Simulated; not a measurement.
Reactions of CH9GePSi, SMILES `C[SiH2][GeH2][PH2]`.

Computed with an electronic-structure code on PBE0-D4/def2-TZVP structures; ΔE is electronic, products minus reactants. CBS: MP2 limit from def2 TZ/QZ plus the TZ coupled-cluster correction, frozen cores. This one scheme is used for every species. DFT in def2-TZVPP. For Ge outer-core shells are correlated without core-valence functions, which leaves a few kJ/mol of doubt a bond. Scalar relativity is left out up to krypton. One conformer a species, not always the lowest.

```
                                                             reaction  ωB97M-V (kJ/mol)  CCSD/CBS(def2) (kJ/mol)  HF/CBS(def2) (kJ/mol)  ωB97X-V (kJ/mol)
           `C[SiH2][GeH2][PH2]` + H₂S → `[PH2][GeH2][SH]` + `C[SiH3]`               -31                      -28                    -45               -30
               `C[SiH2][GeH2][PH2]` + H₂O → `C[SiH2][GeH2][OH]` + PH₃                 9                       14                    -10                 5
                `C[SiH2][GeH2][PH2]` + H–F → `C[SiH2][GeH2][F]` + PH₃               -31                      -22                    -59               -35
              `C[SiH2][GeH2][PH2]` + CH₄ → `C[SiH2][GeH2][CH3]` + PH₃                47                       46                     42                46
          `C[SiH2][GeH2][PH2]` + BH₃ → `[BH2][GeH2][PH2]` + `C[SiH3]`                23                       22                     19                23
`C[SiH2][GeH2][PH2]` + `C1N[SiH2]1` → `PN1C[SiH2]1` + `C[SiH2][GeH3]`                29                       30                     12                27
```

**Question.** Give the CCSD(T)/CBS values in the same order. (An estimate is asked.)

**Answer.** The program gave: -27, 16, -18, 48, 23, 33 kJ/mol.

Largest T1 diagnostic: 0.013, for PH₃.

Wall times of runs on species here (2 to 14 atoms): PBE0-D4/def2-TZVPP single point (16 runs), 0.15 to 17 s each on 2 to 4 threads, plus one NVIDIA H100 GPU for one of the runs; PBE0-D4/def2-TZVP vibrational analysis (14 runs), 0.8 s to 5.6 min each on 2 to 4 threads. They ran on various AMD EPYC, Arm Neoverse and Intel Xeon processors (where recorded). Some hosts and some GPUs were shared with other jobs. The program was a development build.
